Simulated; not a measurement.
All-electron atom: Hs2+ in [Rn] 5f14 6d5 7s1.

Method: scalar-relativistic Kohn-Sham, PBEsol, spin-polarised, spherical densities, finite nucleus; open shells are filled with parallel spins first (spin-orbit coupling, left out, can overturn this in heavy ions); Fermi nuclear charge, rms radius 5.97 fm (estimated from 0.836 A^(1/3) + 0.57 fm); hard spherical wall at 6 bohr; computed with a radial shooting solver on a logarithmic mesh with Libxc functionals.

Energy parts (hartree):
part                        energy
total                  -42514.7703
kinetic                 54593.3487
electron-nucleus      -111742.6323
Hartree                 15261.1203
exchange-correlation     -626.6070

Orbitals (lengths in bohr, moments of r in powers of bohr; <r^-3> diverges for s and p1/2; r(max) is where P^2 peaks):
| orbital | occ. | eigenvalue (hartree) | <r^-3> | r(max) | <r^2> |
|---|---|---|---|---|---|
| 1s up | 1 | -6397.688 | - | 0.005806 | 0.0001599 |
| 1s down | 1 | -6397.688 | - | 0.005806 | 0.0001599 |
| 2s up | 1 | -1279.811 | - | 0.03684 | 0.002336 |
| 2s down | 1 | -1279.805 | - | 0.03684 | 0.002335 |
| 2p up | 3 | -986.4916 | 97400 | 0.03347 | 0.002341 |
| 2p down | 3 | -986.4865 | 97400 | 0.03347 | 0.002341 |
| 3s up | 1 | -339.7776 | - | 0.1060 | 0.01512 |
| 3s down | 1 | -339.7753 | - | 0.1060 | 0.01512 |
| 3p up | 3 | -261.0583 | 25220 | 0.1133 | 0.01764 |
| 3p down | 3 | -261.0560 | 25220 | 0.1133 | 0.01764 |
| 3d up | 5 | -209.3957 | 2337 | 0.09360 | 0.01498 |
| 3d down | 5 | -209.3917 | 2337 | 0.09360 | 0.01498 |
| 4s up | 1 | -95.29972 | - | 0.2348 | 0.06775 |
| 4s down | 1 | -95.29501 | - | 0.2348 | 0.06775 |
| 4p up | 3 | -69.78153 | 7197 | 0.2598 | 0.08401 |
| 4p down | 3 | -69.77708 | 7197 | 0.2598 | 0.08401 |
| 4d up | 5 | -50.10652 | 625.4 | 0.2624 | 0.09059 |
| 4d down | 5 | -50.10131 | 625.4 | 0.2624 | 0.09058 |
| 4f up | 7 | -31.27240 | 146.4 | 0.2219 | 0.08289 |
| 4f down | 7 | -31.26747 | 146.4 | 0.2219 | 0.08288 |
| 5s up | 1 | -24.14536 | - | 0.4705 | 0.2656 |
| 5s down | 1 | -24.13463 | - | 0.4705 | 0.2656 |
| 5p up | 3 | -15.74417 | 1994 | 0.5346 | 0.3520 |
| 5p down | 3 | -15.73454 | 1993 | 0.5347 | 0.3520 |
| 5d up | 5 | -8.71985 | 150.1 | 0.5903 | 0.4600 |
| 5d down | 5 | -8.70973 | 150.2 | 0.5904 | 0.4593 |
| 5f up | 7 | -2.28776 | 23.28 | 0.6700 | 0.7605 |
| 5f down | 7 | -2.26385 | 23.56 | 0.6694 | 0.7451 |
| 6s up | 1 | -4.56910 | - | 0.9538 | 1.177 |
| 6s down | 1 | -4.52060 | - | 0.9510 | 1.160 |
| 6p up | 3 | -2.46952 | 351.1 | 1.163 | 1.876 |
| 6p down | 3 | -2.37484 | 365.9 | 1.153 | 1.827 |
| 6d up | 5 | -0.89383 | 14.31 | 1.569 | 4.011 |
| 6d down | 0 | -0.75124 | 14.97 | 1.539 | 4.016 |
| 6f up | 0 | -0.08356 | 0.6140 | 3.278 | 12.11 |
| 6f down | 0 | 0.02958 | 0.4882 | 3.446 | 12.77 |
| 7s up | 1 | -0.91740 | - | 2.215 | 6.569 |
| 7s down | 0 | -0.77481 | - | 2.238 | 6.816 |
| 7p up | 0 | -0.51640 | 54.86 | 2.893 | 10.28 |
| 7p down | 0 | -0.40161 | 48.91 | 2.945 | 10.65 |
| 7d up | 0 | -0.11538 | 4.928 | 3.897 | 14.31 |
| 7d down | 0 | -0.01987 | 4.986 | 3.940 | 14.51 |

The highest occupied level is 6d up at -24.322 eV. Summed over all electrons, <r^2> = 60.86 bohr^2, which gives a Langevin (diamagnetic) susceptibility term of -48.2 x 10^-6 cm^3/mol. The electron density at the nucleus is 2.816e+07 e/bohr^3 (large components only). The spin density at the nucleus is 1198 e/bohr^3 (1s 3, 2s -8, 3s 4, 4s 5, 5s 1, 6s -169, 7s 1362). The pressure on the wall is 0.420 GPa. The density falls to 0.001 e/bohr^3 at r = 3.93 bohr. Spin moment in Bohr magnetons: 6.

Cost: the run behind this took 0.27 s of wall time on one thread (processor not recorded).
